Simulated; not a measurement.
The numbers below are computed, except where a source is named.
Correlation energies from several functionals, in hartree. Species: Hg+ [Xe] 4f14 5d10 6s1; Fr+ [Rn]; Cd30+ [Ar]. Level of theory: non-relativistic Kohn-Sham, exchange-only LDA, spin-polarised, spherical densities, point nucleus (a radial shooting solver on a logarithmic mesh with Libxc functionals). Every spin shell is full or empty, so the densities are truly spherical. Functionals are evaluated on that one density, not self-consistently.

functional      Hg+      Fr+     Cd30+
PW92        -8.2756  -9.0583   -2.0925
VWN5        -8.3095  -9.0941   -2.1006
Chachiyo    -8.1849  -8.9619   -2.0746
PBE         -4.8735  -5.3579  -0.87323
PBEsol      -5.4534  -5.9913   -1.0240
AM05        -7.7999  -8.5465   -1.9148
OP (B88)    -4.2291  -4.6077  -0.92972
TPSS        -4.8700  -5.3555  -0.87837
revTPSS     -4.9102  -5.4001  -0.88837
B95         -6.0431  -6.6666   -1.2698
Tao-Mo      -4.7649  -5.2396  -0.82276

Time and hardware: 3 timed runs behind this needed 0.16 to 0.41 s of wall time each, on one thread (processor not recorded).
